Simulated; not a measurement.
Ideal-gas functions of Cl3H3Si2 (`Cl[SiH2][SiH](Cl)Cl`) at 800 K and 1 bar, from a frequency run at PBE0-D4/def2-TZVP.

Molar mass 165.56 g/mol, point group C1 (symmetry number 1), electronic degeneracy 1, moments of inertia 230.341, 587.022, 771.82 u Å². Harmonic wavenumbers (cm⁻¹, unscaled): 34, 62, 136, 146, 198, 403, 487, 532, 560, 585, 676, 734, 781, 829, 927, 2232, 2245, 2250.

Use S(trans) = R[1.5 ln M + 2.5 ln T − 1.1517]; rotational temperatures θ = 24.2544 K / I; S(rot) = R[ln(√π/σ · √(T³/θAθBθC)) + 1.5]; for each mode x = 1.438777 ν̃/T, S = R[x/(eˣ − 1) − ln(1 − e⁻ˣ)] and H = RT x/(eˣ − 1); 1 cm⁻¹ = 0.0119627 kJ/mol; R = 8.31446 J/(mol·K).

Q: By hand: the entropy, in J/(mol·K).

A: Translation 193.1. Rotation: θ = 0.1053, 0.0413, 0.0314 K, giving 137.6. Vibration, mode by mode: 31.55, 26.56, 20.04, 19.46, 16.94, 11.17, 9.68, 8.99, 8.60, 8.27, 7.18, 6.58, 6.14, 5.72, 4.97, 0.77, 0.75, 0.75, in all 194.1. Electronic 0.0. Sum 524.8 J/(mol·K).

Q: By hand: H − E and G − E in kJ/mol, counted from the electronic energy.

A: Zero-point energy ½ × 13817 × 0.0119627 = 82.6; thermal vibration 66.8; translation, rotation and pV give 4 RT = 26.6. H − E = 176.0 kJ/mol, and G − E = 176.0 − 800 × 524.8/1000 = -243.8 kJ/mol.

Vibration gives 37 % of the entropy, 97.6 J/(mol·K) of it from the modes under 150 cm⁻¹: soft modes count most, and the harmonic formula is weakest for them. The sum counts one conformer and one mirror image; others add a mixing term.

Wall times of runs on this molecule (8 atoms): PBE0-D4/def2-TZVP relaxation, 16 s; PBE0-D4/def2-TZVP vibrational analysis, 85 s. They ran on 4 threads of Intel Xeon Platinum 8581C. The hosts were shared, so the times are rough. The program was a development build.
